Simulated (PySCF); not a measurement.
rhodium atom (Rh), quartet (core potentials on Rh).

The PySCF input:
```python
from pyscf import gto, scf

mol = gto.Mole()
mol.atom = '''
    Rh    0.00000000    0.00000000    0.00000000
'''
mol.basis = 'def2-svp'
mol.ecp = {'Rh': 'def2-svp'}
mol.spin = 3
mol.verbose = 4
mol.build()

mf = scf.UHF(mol)
mf.kernel()
mf.analyze()
```

Task: What does this run give for the <S^2>, number of basis functions, HOMO energy?

Result: 
```
Property                      Value
-------------------------  --------
<S^2>                         3.753
number of basis functions        31
HOMO energy                -6.44 eV
```

These values belong to a higher UHF solution, not the lowest quartet: the SCF passed through -109.6729 hartree at cycle 5 but converged at -109.6693 hartree.
